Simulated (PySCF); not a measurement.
All of these have the formula C7H12O. Method used: TDDFT PBE0/def2-SVPD, vertical, gas phase, core orbitals frozen in the response in PySCF. Geometries: GFN2-xTB; one conformer of each isolated species. Triplets are in the Tamm–Dancoff approximation.

A. `C[C@@H]1CCCC(=O)C1`
B. `C=C[C@@H]1CCO[C@@H]1C`
C. `CC(C1COCC=1)C`
D. `CC(=O)CC1CCC1`

Lowest singlet levels (six at most, fewer where fewer were computed) with oscillator strengths:

1. 6.39 eV (f 0.051); 6.72 eV (f 0.020); 7.15 eV (f 0.004); 7.25 eV (f 0.048); 7.44 eV (f 0.303); 7.47 eV (f 0.019); T1 4.45 eV
2. 4.31 eV (f 0.000); 6.74 eV (f 0.020); 7.07 eV (f 0.001); 7.24 eV (f 0.007); 7.31 eV (f 0.007); 7.42 eV (f 0.018); T1 3.71 eV
3. 4.41 eV (f 0.001); 6.73 eV (f 0.031); 7.13 eV (f 0.027); 7.22 eV (f 0.016); 7.28 eV (f 0.018); 7.36 eV (f 0.002); T1 3.82 eV
4. 6.13 eV (f 0.115); 6.20 eV (f 0.002); 6.76 eV (f 0.007); 6.92 eV (f 0.008); 7.18 eV (f 0.009); 7.36 eV (f 0.005); T1 4.32 eV

Question: Which spectrum belongs to which structure?

Answer: 1 = B, 2 = A, 3 = D, 4 = C.
- A: S1 at 4.31 eV, HOMO→LUMO (96%); S1 has the pattern of n→π* at C=O; HOMO -7.00 and LUMO -0.46 eV.
- B: S1 at 6.39 eV, HOMO→LUMO (89%), HOMO-1→LUMO (8%); Löwdin shares by element: HOMO oxygen 40%, carbon 28% or more (atoms not listed hold the other 32%); LUMO carbon 67% or more, hydrogen 12% or more (atoms not listed hold the other 21%); HOMO -7.08 and LUMO 0.27 eV.
- C: S1 at 6.13 eV, HOMO→LUMO (88%), HOMO-1→LUMO (11%); Löwdin shares by element: HOMO carbon 43% or more, oxygen 21% (atoms not listed hold the other 36%); LUMO carbon 68% or more, hydrogen 7% or more (atoms not listed hold the other 25%); HOMO -6.60 and LUMO 0.51 eV.
- D: S1 at 4.41 eV, HOMO→LUMO (97%); S1 has the pattern of n→π* at C=O; HOMO -7.11 and LUMO -0.42 eV.
A and D have S1 within 0.11 eV of each other; their strongest listed levels stand at 6.74 eV (f 0.020) and 6.73 eV (f 0.031).

Run times: 4 timed runs behind this (TDDFT PBE0/def2-SVPD; inputs of 20 atoms) took 62 s to 1.9 min of wall time each, on one thread of Arm Neoverse N1 or Arm Neoverse V1. The hosts were shared with other jobs.
